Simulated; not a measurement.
Input file for the program: U-CCSD(T)/cc-pV(T+d)Z on BClH2 (SMILES BCl), a point of a bond scan (R = 1.067 Å). Files ending in .json are basis or fitting sets from the Basis Set Exchange.

Input:
```yaml
crystal:
  periodic: [false, false, false]
  atoms:
    - {symbol: B, position_ang: [-0.01674942, -0.39900588, -1.11834023]}
    - {symbol: H, position_ang: [-0.96071717, -0.48090176, -1.60859203]}
    - {symbol: H, position_ang: [1.01635248, -0.68323555, -1.62530308]}
    - {symbol: Cl, position_ang: [0.00782336, 0.18636860, 0.52235698]}
basis:
  gaussian:
    orbitals: cc-pV_T+d_Z.json
correlation: {method: ccsd_t, electrons: outside_noble_gas}
scf: {omitted_lower_state_checks: [cluster_reference]}
magnetization: {spin_polarized: true, initial_magnetization: 0}
```

Program output:

```
WARN dft: RAYON_NUM_THREADS=1 ignored (pool sized by the plan → 1); use --threads N
Functional definition: HF
these checks for a lower state are left out or cut short: cluster_reference
integrals: 0.16 GiB planned
563 factors; integrals over basis functions are off by at most 1.3e-3 eV
mean field: 0.18 GiB planned
mean field evaluation 1: about -13207.6047 eV, gradient 8.2e0 eV
mean field evaluation 2: about -13207.6055 eV, gradient 8.2e0 eV
mean field evaluation 4: about -13208.1581 eV, gradient 1.1e0 eV
mean field evaluation 8: about -13208.1650 eV, gradient 6.5e-4 eV
mean field -13208.16497452 eV, -485.3911099979 hartree, gradient 3.0e-6 eV, S^2 0.000000; 0 other end points of the search recorded, 0 dependent functions left out
6 core orbitals not correlated
reference -13208.16497452 eV, -485.3911099979 hartree; 6, 6 occupied and 85, 85 virtual orbitals, 563 factors
second order -8.00545895 eV of doubles, -0.00000000 eV of singles
coupled cluster: 0.40 GiB planned
cycle   1  -8.58610877 eV  change   -5.8e-1 eV  update   5.9e-2
cycle   2  -8.79670192 eV  change   -2.1e-1 eV  update   1.7e-2
cycle   3  -8.83305421 eV  change   -3.6e-2 eV  update   9.4e-3
cycle   4  -8.82905374 eV  change    4.0e-3 eV  update   3.4e-3
cycle   5  -8.82857160 eV  change    4.8e-4 eV  update   1.3e-3
cycle   6  -8.82856345 eV  change    8.1e-6 eV  update   3.2e-4
cycle   7  -8.82858356 eV  change   -2.0e-5 eV  update   6.7e-5
cycle   8  -8.82860847 eV  change   -2.5e-5 eV  update   1.9e-5
cycle   9  -8.82860582 eV  change    2.7e-6 eV  update   5.1e-6
perturbative correction -0.33556176 eV, -0.0123316673 hartree
Total energy: -13217.32914210 eV, -485.7278869449 hartree
Checks for a lower state left out: cluster_reference
```

Self-consistency was reached.

Cost: about 7 core-seconds (a rough figure).
